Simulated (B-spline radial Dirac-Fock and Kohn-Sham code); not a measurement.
# What relativity does to the binding energies of Am⁹⁰⁺

System: the Am⁹⁰⁺ ion, configuration [He] 2s2 2p1.

Both columns are ΔSCF binding energies of the configuration average from a radial B-spline solver: non-relativistic Hartree-Fock with a point nucleus, and Dirac-Fock with a finite nucleus and the Coulomb interaction alone, averaged over the two j levels with weights 2j+1.

| shell | Hartree-Fock (eV) | Dirac-Fock (eV) | shift (eV) | shift (%) |
| --- | --- | --- | --- | --- |
| 1s | 119571.1 | 138408.6 | +18837.49 | +15.75 |
| 2s | 28920.1 | 34716.6 | +5796.48 | +20.04 |
| 2p | 28748.9 | 31142.6 | +2393.71 | +8.33 |

Relativity binds 1s, 2s, 2p more strongly, among those listed most of all 2s in relative terms.

Values without a named source are computed, but for edge energies of neutral atoms, which are taken from tables.
